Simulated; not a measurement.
Ionisation ladder of lawrencium, from Lr XLV to Lr LXVI. Each ion is in the ground configuration listed by NIST, and IE = E(next ion) - E(this ion). Method: Dirac Kohn-Sham, PBE, spin-unpolarised, spherical densities, point nucleus; open shells are shared between the two j in proportion to 2j + 1; computed with a radial shooting solver on a logarithmic mesh with Libxc functionals.

| species | configuration | IE, Delta-SCF (eV) | <r> HOMO (bohr) |
|---|---|---|---|
| Lr XLV | [Kr] 4d10 4f13 | 2257.6 | 0.276 |
| Lr XLVI | [Kr] 4d10 4f12 | 2338.3 | 0.274 |
| Lr XLVII | [Kr] 4d10 4f11 | 2420.1 | 0.272 |
| Lr XLVIII | [Kr] 4d10 4f10 | ? | 0.269 |
| Lr XLIX | [Kr] 4d10 4f9 | 2586.8 | 0.267 |
| Lr L | [Kr] 4d10 4f8 | ? | 0.265 |
| Lr LI | [Kr] 4d10 4f7 | 2757.5 | 0.263 |
| Lr LII | [Kr] 4d10 4f6 | 2844.4 | 0.261 |
| Lr LIII | [Kr] 4d10 4f5 | 2932.3 | 0.259 |
| Lr LIV | [Kr] 4d10 4f4 | 3021.1 | 0.257 |
| Lr LV | [Kr] 4d10 4f3 | 3111.0 | 0.255 |
| Lr LVI | [Kr] 4d10 4f2 | 3201.8 | 0.253 |
| Lr LVII | [Kr] 4d10 4f1 | 3293.6 | 0.251 |
| Lr LVIII | [Kr] 4d10 | 3783.9 | 0.273 |
| Lr LIX | [Kr] 4d9 | 3869.3 | 0.272 |
| Lr LX | [Kr] 4d8 | 3955.2 | 0.271 |
| Lr LXI | [Kr] 4d7 | 4041.7 | 0.269 |
| Lr LXII | [Kr] 4d6 | 4128.7 | 0.268 |
| Lr LXIII | [Kr] 4d5 | 4216.3 | 0.267 |
| Lr LXIV | [Kr] 4d4 | ? | 0.265 |
| Lr LXV | [Kr] 4d3 | ? | 0.264 |
| Lr LXVI | [Kr] 4d2 | 4482.1 | 0.263 |

Estimate the withheld Delta-SCF values.

Answer. Lr XLVIII: 2502.9 eV (NIST 2380); Lr L: 2671.6 eV (NIST 2570); Lr LXIV: 4304.4 eV (NIST 4360); Lr LXV: 4393.0 eV (NIST 4448).

Beside tabulated values, note that spin-unpolarised runs miss the spin-polarisation part of the exchange energy of open shells.

Time and hardware: 23 timed runs behind this took 0.1 to 0.13 s of wall time each (median 0.11 s), on one thread (processor not recorded).
